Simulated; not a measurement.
Coupled-cluster diagnostics for [closo-1-(vinyl)B5H4]2- (C2H7B5²⁻).

Geometry of the singlet (B3LYP-D4/def2-SVPD):

```xyz
14

B    -1.0909    1.1824    0.1123
B    -0.6997    0.3123   -1.4091
B    -0.1089   -0.1822    0.0839
B    -0.6097    1.9973   -1.2880
B     0.6419    1.2094   -0.5200
C     0.0976   -1.4933    0.8800
C     1.2130   -2.0380    1.4511
H    -1.9108    1.5074    0.9668
H    -1.0595   -0.3865   -2.3528
H    -0.8087   -2.1173    1.0234
H     2.1859   -1.5334    1.3927
H     1.1900   -2.9963    1.9923
H    -0.8589    3.0025   -1.9281
H     1.8187    1.5356   -0.4046
```

Correlated methods freeze 7 core orbitals. A multiply charged anion in the gas phase is held together partly by the finite basis. Another isomer (singlet) lies 0.08 eV lower at PBE0-D4/def2-TZVPD; other spin states weren't run for this one.

(1) Estimate the CCSD(T) correlation energy, the shares of MP2 and (T), T1 and the reference's ⟨S²⟩ for: charge -2, singlet, own geometry in def2-SVPD; and the rough time on 4 threads of Arm Neoverse V1 on a shared host.

Results:

(1) 
| state | basis | correlation (eV) | MP2 share (%) | (T) share (%) | T1 | ⟨S²⟩ (pure) | wall time | remarks |
| --- | --- | --- | --- | --- | --- | --- | --- | --- |
| charge -2, singlet, own geometry | def2-SVPD | -24.514 | 89.9 | 5.1 | 0.016 | 0.00 (0.00) | 75 s | HOMO above zero |
Customary marks for T1 are 0.02 (closed shells), 0.045 (open shells) and about 0.05 (3d metals). T1 stays under 0.02 throughout.
